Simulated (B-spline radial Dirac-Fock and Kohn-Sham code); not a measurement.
# Two-hole binding energies of Pu⁴⁺

System: the Pu⁴⁺ ion, configuration [Rn] 5f4.

The run's input, task.json:

```json
{"items": [{
  "Z": 94,
  "q": 4,
  "cfg": [[1, 0, 2], [2, 0, 2], [2, 1, 6], [3, 0, 2], [3, 1, 6], [3, 2, 10], [4, 0, 2], [4, 1, 6], [4, 2, 10], [4, 3, 14], [5, 0, 2], [5, 1, 6], [5, 2, 10], [5, 3, 4], [6, 0, 2], [6, 1, 6]],
  "A": 244,
  "rrms": 5.8948,
  "do": ["binding", "quiet", "double"]
}]}
```

Command: `python xray_run.py task.json out`

Calculated with a radial atomic solver, using ΔSCF Dirac-Fock with Breit, self-energy and vacuum polarisation, finite nucleus, configuration average. U is the two-hole binding energy less the two single-hole energies, the effective repulsion of the holes after relaxation. Each two-hole energy is an average over J within one jj subconfiguration.

```csv
holes,E(a) (eV),E(b) (eV),E(ab) (eV),U (eV)
1s⁻¹ 2p1/2⁻¹,121831.5,22317.3,144804.1,655.3
1s⁻¹ 2p3/2⁻¹,121831.5,18107.1,140401.6,463.0
1s⁻¹ 3d5/2⁻¹,121831.5,3830.7,125801.5,139.3
2p1/2⁻¹ 2p3/2⁻¹,22317.3,18107.1,40774.1,349.7
2s⁻¹ 3p1/2⁻¹,23164.2,5609.2,?,?
2p1/2⁻¹ 3s⁻¹,22317.3,5992.4,28449.7,140.1
2p1/2⁻¹ 3p3/2⁻¹,22317.3,4625.3,27077.1,134.6
2p1/2⁻¹ 3d5/2⁻¹,22317.3,3830.7,26288.4,140.4
2p3/2⁻¹ 3p1/2⁻¹,18107.1,5609.2,23863.6,147.4
3p1/2⁻¹ 3p3/2⁻¹,5609.2,4625.3,10328.2,93.8
3d5/2⁻²,3830.7,3830.7,7765.7,104.3
4d5/2⁻²,856.5,856.5,1753.5,40.4
4f5/2⁻²,489.4,489.4,1021.0,42.1
5p1/2⁻²,337.0,337.0,699.6,25.6
```

Q: Give the missing two-hole energy and U.

A: E(ab) = 28920.7 eV and U = 147.3 eV.
